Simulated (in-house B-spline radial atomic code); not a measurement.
Whole-atom quantities along the 7-electron series, configuration [He] 2s2 2p3. Breit and QED terms are first order and not part of the total energy; the density at the nucleus is averaged over the nuclear charge. Computed with a radial B-spline atomic code at the basis-set limit: Dirac-Hartree-Fock, average of the configuration, finite nuclei.

| ion | Z | E/Z² (Eh) | Σ<r²> (bohr²) | n(0)/Z³ (bohr⁻³) | Lamb diamagnetic shielding (ppm) | repulsion over attraction | Breit energy (eV) | self-energy (eV) | vacuum polarisation (eV) | Dirac less non-relativistic energy (Eh) |
| --- | --- | --- | --- | --- | --- | --- | --- | --- | --- | --- |
| Hf65+ | 72 | -1.6816 | 0.032353 | 2.9003 | 4729.18 | 0.017548 | 239.83 | 324.61 | -58.26 | -603.91 |
| Ta66+ | 73 | -1.6863 | 0.031291 | 3.0131 | 4819.91 | 0.01728 | 250.84 | 341.74 | -62.246 | -641.61 |
| W67+ | 74 | -1.6911 | 0.030274 | 3.1295 | 4912 | 0.017018 | 262.22 | 359.6 | -66.474 | -681.21 |
| Re68+ | 75 | -1.6959 | 0.029298 | 3.2545 | 5005.54 | 0.016762 | 273.98 | 378.23 | -70.963 | -722.79 |
| Os69+ | 76 | -1.7009 | 0.028362 | 3.3772 | 5100.5 | 0.016512 | 286.12 | 397.66 | -75.716 | -766.39 |
| Ir70+ | 77 | -1.7059 | 0.027464 | 3.5187 | 5197.09 | 0.016268 | 298.68 | 417.91 | -80.774 | -812.19 |
| Pt71+ | 78 | ? | ? | ? | ? | ? | ? | ? | ? | ? |
| Au72+ | 79 | -1.7162 | 0.025772 | 3.8117 | 5395.07 | 0.015795 | 325.02 | 461.05 | -91.818 | -910.5 |
| Hg73+ | 80 | ? | ? | ? | ? | ? | ? | ? | ? | ? |
| Tl74+ | 81 | -1.7269 | 0.024207 | 4.1355 | 5600.02 | 0.015342 | 353.1 | 507.95 | -104.25 | -1018.48 |
| Pb75+ | 82 | -1.7324 | 0.023469 | 4.3087 | 5705.27 | 0.015122 | 367.83 | 532.91 | -111.04 | -1076.34 |
| Bi76+ | 83 | -1.7379 | 0.022758 | 4.4933 | 5812.51 | 0.014907 | 383.02 | 558.93 | -118.24 | -1136.93 |
| Po77+ | 84 | -1.7436 | 0.022074 | 4.6796 | 5921.75 | 0.014696 | 398.69 | 586.06 | -125.88 | -1200.32 |
| At78+ | 85 | ? | ? | ? | ? | ? | ? | ? | ? | ? |
| Rn79+ | 86 | -1.7553 | 0.020778 | 5.0623 | 6146.55 | 0.014286 | 431.53 | 643.77 | -142.53 | -1335.96 |
| Fr80+ | 87 | -1.7614 | 0.020164 | 5.2959 | 6262.6 | 0.014086 | 448.75 | 674.47 | -151.69 | -1408.66 |
| Ra81+ | 88 | -1.7675 | 0.019571 | 5.5323 | 6381.01 | 0.01389 | 466.51 | 706.49 | -161.4 | -1484.64 |
| Ac82+ | 89 | -1.7739 | 0.018999 | 5.8233 | 6502.33 | 0.013696 | 484.86 | 739.9 | -171.81 | -1564.35 |
| Th83+ | 90 | -1.7803 | 0.018446 | 6.0394 | 6625.53 | 0.013507 | 503.72 | 774.74 | -182.64 | -1647.14 |
| Pa84+ | 91 | -1.7869 | 0.017912 | 6.3858 | 6752.58 | 0.01332 | 523.26 | 811.11 | -194.46 | -1734.41 |
| U85+ | 92 | -1.7935 | 0.017396 | 6.5996 | 6881.14 | 0.013138 | 543.3 | 849.08 | -206.61 | -1824.68 |
| Np86+ | 93 | -1.8004 | 0.016896 | 7.0076 | 7014.5 | 0.012956 | 564.11 | 888.76 | -220.04 | -1920.2 |
| Pu87+ | 94 | -1.8074 | 0.016414 | 7.25 | 7149.21 | 0.012779 | 585.43 | 930.25 | -233.76 | -2018.76 |
| Am88+ | 95 | -1.8146 | 0.015946 | 7.6117 | 7288.3 | 0.012604 | 607.51 | 973.58 | -248.67 | -2122.45 |

Fill in the row of Pt71+.

E/Z² (Eh): -1.711; Σ<r²> (bohr²): 0.026601; n(0)/Z³ (bohr⁻³): 3.6596; Lamb diamagnetic shielding (ppm): 5295.23; repulsion over attraction: 0.016029; Breit energy (eV): 311.64; self-energy (eV): 439.03; vacuum polarisation (eV): -86.13; Dirac less non-relativistic energy (Eh): -860.18.

Fill in the row of Hg73+.

E/Z² (Eh): -1.7215; Σ<r²> (bohr²): 0.024974; n(0)/Z³ (bohr⁻³): 3.9669; Lamb diamagnetic shielding (ppm): 5496.62; repulsion over attraction: 0.015566; Breit energy (eV): 338.84; self-energy (eV): 484.01; vacuum polarisation (eV): -97.845; Dirac less non-relativistic energy (Eh): -963.22.

Fill in the row of At78+.

E/Z² (Eh): -1.7494; Σ<r²> (bohr²): 0.021414; n(0)/Z³ (bohr⁻³): 4.9026; Lamb diamagnetic shielding (ppm): 6033.32; repulsion over attraction: 0.014488; Breit energy (eV): 414.88; self-energy (eV): 614.32; vacuum polarisation (eV): -134.03; Dirac less non-relativistic energy (Eh): -1266.81.

With what power of Z does the column «Σ<r²> (bohr²)» change over this range?

A fit of the logarithm of its size against log Z from Z = 72 to 95 has slope -2.55. Unscreened non-relativistic hydrogenic orbitals would give -2.

Timing: 48 timed runs behind this needed 0.02 to 0.7 s of wall time each (median 0.15 s), on one thread (processor not recorded).
